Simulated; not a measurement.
Bond length: PBE against PBE0 for 10 species with O–Si bonds (Å; each level at its own relaxed geometries; where no basis is named, def2-TZVP; DFT functionals carry a dispersion term only where D3 is named).

```csv
species,quantity,PBE
"Si(Me)3(OH) (SMILES C[Si](C)(C)O), singlet",mean O–Si bond,1.679
"F2H2O2Si (SMILES O[Si](O)(F)F), singlet",mean O–Si bond,1.635
"H2O3Si2, bonds 2 H–Si, 6 O–Si (D3h), singlet",mean O–Si bond,1.730
"[H7OSi2]+ (SMILES [SiH3][OH+][SiH3]), singlet",mean O–Si bond,1.811
"SiCl(OH)3, singlet",mean O–Si bond,1.638
"Cl2H2OSi2, Cl[Si@@H]1O[Si@@H]1Cl (Cs), singlet",mean O–Si bond,1.709
"disiloxane (SMILES [SiH3]O[SiH3]), singlet",mean O–Si bond,1.652
"FHOSi2, bonds 1 F–Si, 1 H–Si, 2 O–Si (C1), singlet",mean O–Si bond,1.664
"SiF(OH)3, singlet",mean O–Si bond,1.641
"Si(OH)4 (SMILES O[Si](O)(O)O), singlet",mean O–Si bond,1.649
```

Question: Predict the sign and size of the difference between PBE and PBE0 for these rows.

Answer: Over these rows PBE lies above PBE0 in 10 and below it in 0. Mean signed difference +0.020 Å (median +0.019), mean absolute 0.020 Å. Range: +0.018 (F2H2O2Si (SMILES O[Si](O)(F)F), singlet) to +0.023 (H2O3Si2, bonds 2 H–Si, 6 O–Si (D3h), singlet); nearest: F2H2O2Si (SMILES O[Si](O)(F)F), singlet; SiCl(OH)3, singlet; SiF(OH)3, singlet; Si(OH)4 (SMILES O[Si](O)(O)O), singlet.

```json
[
 {"species": "Si(Me)3(OH) (SMILES C[Si](C)(C)O), singlet", "quantity": "mean O–Si bond", "PBE": "1.679", "PBE0": "1.660", "PBE − PBE0": "+0.019"},
 {"species": "F2H2O2Si (SMILES O[Si](O)(F)F), singlet", "quantity": "mean O–Si bond", "PBE": "1.635", "PBE0": "1.616", "PBE − PBE0": "+0.018"},
 {"species": "H2O3Si2, bonds 2 H–Si, 6 O–Si (D3h), singlet", "quantity": "mean O–Si bond", "PBE": "1.730", "PBE0": "1.706", "PBE − PBE0": "+0.023"},
 {"species": "[H7OSi2]+ (SMILES [SiH3][OH+][SiH3]), singlet", "quantity": "mean O–Si bond", "PBE": "1.811", "PBE0": "1.790", "PBE − PBE0": "+0.020"},
 {"species": "SiCl(OH)3, singlet", "quantity": "mean O–Si bond", "PBE": "1.638", "PBE0": "1.620", "PBE − PBE0": "+0.018"},
 {"species": "Cl2H2OSi2, Cl[Si@@H]1O[Si@@H]1Cl (Cs), singlet", "quantity": "mean O–Si bond", "PBE": "1.709", "PBE0": "1.686", "PBE − PBE0": "+0.023"},
 {"species": "disiloxane (SMILES [SiH3]O[SiH3]), singlet", "quantity": "mean O–Si bond", "PBE": "1.652", "PBE0": "1.634", "PBE − PBE0": "+0.019"},
 {"species": "FHOSi2, bonds 1 F–Si, 1 H–Si, 2 O–Si (C1), singlet", "quantity": "mean O–Si bond", "PBE": "1.664", "PBE0": "1.644", "PBE − PBE0": "+0.020"},
 {"species": "SiF(OH)3, singlet", "quantity": "mean O–Si bond", "PBE": "1.641", "PBE0": "1.623", "PBE − PBE0": "+0.018"},
 {"species": "Si(OH)4 (SMILES O[Si](O)(O)O), singlet", "quantity": "mean O–Si bond", "PBE": "1.649", "PBE0": "1.631", "PBE − PBE0": "+0.018"}
]
```

PBE0 is itself an approximate functional, so these are differences between two approximations. How the rows were picked: each rests on the lowest structure that PBE0 found for a species, here main-group singlets alone whose bonds of this kind lie within 0.06 Å of each other, and only if it has the bonds drawn (isomer and cluster sets apart). 10 such values of this class stand on points that pass the checks (modes over 15 cm⁻¹, clear bonding, no singlet with degenerate open orbitals and, where defined, T1 under 0.022 for singlets or 0.03 for open shells and <S²> within 0.1 of the pure value); species with a large T1 in CCSD(T) are not taken. For 10 of them PBE reaches like points (same bonds, angles within 12°, torsions within 30°, angle sums at three-coordinate atoms within 8°) that pass too. All of them are shown. Differences are taken before rounding.
